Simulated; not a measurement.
Final energies of CuCl in kcal/mol relative to the state "singlet", each level at its own relaxed geometry (unnamed code in def2-TZVP; correlated levels with the program's default frozen cores; open shells unrestricted; singlets unrestricted at r2SCANh, unrestricted at CAM-B3LYP, restricted at MP2). Multiplicity 5 is not shown (unconverged, doubtful, dissociated or too high). A few starts can't show that the lowest structure is among them.

The multiplicity alone is fixed; the levels may sit in different spatial states of the open shells.

MP2 started from a stationary point reached with r2SCANh/def2-TZVP, and so inherits that basin.

The structure taken as zero, at frozen-core MP2/def2-TZVP:

```xyz
2

Cu    -0.6452    -0.5606    -0.5737
Cl     0.6452     0.5606     0.5737
```
Charge 0, spin multiplicity 1.

```json
[
 {"state": "triplet", "ends at MP2 as": "bonds of the start (C∞v)", "r2SCANh": "49.6", "CAM-B3LYP": "57.0", "MP2": "91.5"},
 {"state": "singlet", "ends at MP2 as": "bonds of the start (C∞v)", "r2SCANh": "0.0", "CAM-B3LYP": "0.0", "MP2": "0.0"}
]
```

Frozen core orbitals: 10, fewer than the noble-gas cores hold.
